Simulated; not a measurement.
Program: an electronic-structure code. Geometries: PBE0-D4/def2-TZVP. ΔE: electronic, gas phase. CBS: MP2 limit from def2 TZ/QZ plus the TZ coupled-cluster correction, frozen cores. This one scheme is used for every species. Functionals use def2-TZVPP. Each species was taken in one conformer, which may not be the lowest.

Consider the ligand exchange at the Si–S bond: `CS[SiH2]S` + `BO` → `BO[SiH2]SC` + H₂S.

```csv
species,B2PLYP energy (Eh)
`CS[SiH2]S`,-1127.28027
`BO`,-101.87466
`BO[SiH2]SC`,-829.89074
H₂S,-399.27468
```

Question: Work out ΔE.

Answer: ΔE = (-829.89074) + (-399.27468) − (-1127.28027) − (-101.87466) = -0.01049 Eh = -6.6 kcal/mol. CCSD(T)/CBS gives -6.1 kcal/mol.

Largest T1 diagnostic among the species: 0.014.

From PBE to PBE0 (25 % exact exchange), in def2-TZVPP and without D4, ΔE moves by −1.0 kcal/mol. In def2-TZVPP, CCSD(T) changes the Hartree–Fock value by +3.4 kcal/mol (the triples alone add +0.7 kcal/mol) and MP2 changes it by +4.3 kcal/mol.

Wall-clock times of runs on species here: CCSD(T)/def2-TZVPP single point (4 runs), 0.3 s to 5.4 min each. They ran on 2 to 4 threads of AMD EPYC 7B13 or Arm Neoverse N1 (where recorded). Some shared hosts; development build.
